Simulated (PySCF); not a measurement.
Simulated absorption spectrum

C3H10Ge2O.
SMILES: `[GeH3][O][GeH2][CH]1CC1`

The calculation used PySCF, TDDFT PBE0/def2-SVPD, vertical, gas phase, core orbitals frozen in the response. Geometry: PBE0-D3(BJ)/def2-SVP, one conformer, isolated molecule. Relativistic effects, spin–orbit coupling among them, are left out although an element past zinc is present. Torsions of this conformer, `[GeH3:1][O:2][GeH2:3][CH:4]1[CH2:5][CH2:6]1`: Ge1–O2–Ge3–C4 110°, O2–Ge3–C4–C5 28°.

Each state is given a Gaussian of 0.3 eV full width at half maximum, with ε(max) = 2.175×10⁸ f / Δν̃ (Δν̃ the width in cm⁻¹). The width is an assumption, not a result. The curve ends short of the highest state used, and states not computed would add to its high-energy end.

```
E (eV)  ε (L mol⁻¹ cm⁻¹)
  5.83                 1
  5.86                 1
  5.90                 4
  5.93                 8
  5.97                17
  6.00                30
  6.04                56
  6.07                84
  6.11               133
  6.14               177
  6.18               236
  6.21               274
  6.25               308
  6.28               316
  6.32               299
  6.35               269
  6.39               216
  6.42               175
  6.46               127
  6.49               102
  6.53                89
  6.56                96
  6.60               123
  6.63               154
  6.67               201
  6.70               236
  6.74               272
  6.77               291
  6.81               313
  6.84               341
  6.88               434
  6.91               581
  6.95               942
  6.98              1377
  7.02              2213
  7.05              3021
  7.08              3939
  7.12              5201
  7.15              6043
  7.19              6831
  7.22              7075
  7.26              6904
  7.29              6465
  7.33              5656
```

Task: Where are the band maxima, and which computed states make them?

Result: 198 nm (6.28 eV), ε about 320, made up of S1 (100%); 172 nm (7.23 eV), ε about 7100, made up of S3 (18%), S4 (24%) and S5 (56%) (ε in L mol⁻¹ cm⁻¹; maxima over ε = 5, shares over 10%). The states used: S1 6.28 eV (f 0.0035); S2 6.77 eV (f 0.0030); S3 7.16 eV (f 0.016); S4 7.22 eV (f 0.019); S5 7.24 eV (f 0.044); S6 7.49 eV (f 0.016); S7 7.67 eV (f 0.070); S8 7.81 eV (f 0.038); S9 7.85 eV (f 0.011); S10 7.93 eV (f 0.0029).

Task: On this curve, what absorbance would a 10⁻⁴ mol/L sample give at 193 nm over a 1 cm path?

Result: 193 nm is 6.424 eV, where ε is about 170 L mol⁻¹ cm⁻¹, so A = ε c l ≈ 0.017 (Beer–Lambert, with the gas-phase spectrum and the assumed width).

Task: What would ε be at 7.23 eV, the highest of these maxima, with half the width (0.15 eV)?

Result: About 12900 L mol⁻¹ cm⁻¹ against 7080, a factor of about 1.8; a lone state at its own centre would give exactly 2.

Task: Coming from long wavelengths, where does ε first pass 100 L mol⁻¹ cm⁻¹?

Result: At about 204 nm (6.08 eV), 0.19 eV below S1.

The vertical ionisation energy (ΔSCF) is 9.53 eV, 1.60 eV above S10.

Time and hardware: the TDDFT PBE0/def2-SVPD run behind this (16 atoms in its input) needed 5.4 min on one thread (processor not recorded).
